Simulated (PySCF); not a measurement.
## How methods differ on the ionisation energy of Am⁸⁵⁺

Am⁸⁵⁺ [Ne] → Am⁸⁶⁺ [He] 2s2 2p5 [2p1/2^2 2p3/2^3, M_J = 3/2], as a difference of total energies. Calculation: PySCF 2.14, in an uncontracted even-tempered set (16 s from 84 bohr⁻², ratio 2.4; 14 p from 110 bohr⁻², ratio 2.4; 5 d from 370 bohr⁻², ratio 2.6; 4 f from 560 bohr⁻², ratio 2.6); the two-component X2C-1e Hamiltonian. Correlated levels: nothing frozen; the 26 highest virtual spinors dropped. "Screened" scales the spin-orbit matrix elements by Boettger's factors to mimic the two-electron term; Breit and QED terms are absent.

```csv
method,ionisation energy (eV)
GHF (spin-free),28325.6
GMP2 (spin-free),28327.5
GHF (screened spin-orbit),27143.1
GMP2 (screened spin-orbit),27144.9
```

For this ion Breit and QED terms and the two-electron picture change, all absent here, outweigh the correlation shift from GHF to GMP2.

The spin-free rows lack the spin-orbit shift.

For comparison: 27110 ± 220 eV (theoretical estimate listed by NIST; NIST Atomic Spectra Database, ionization energies).
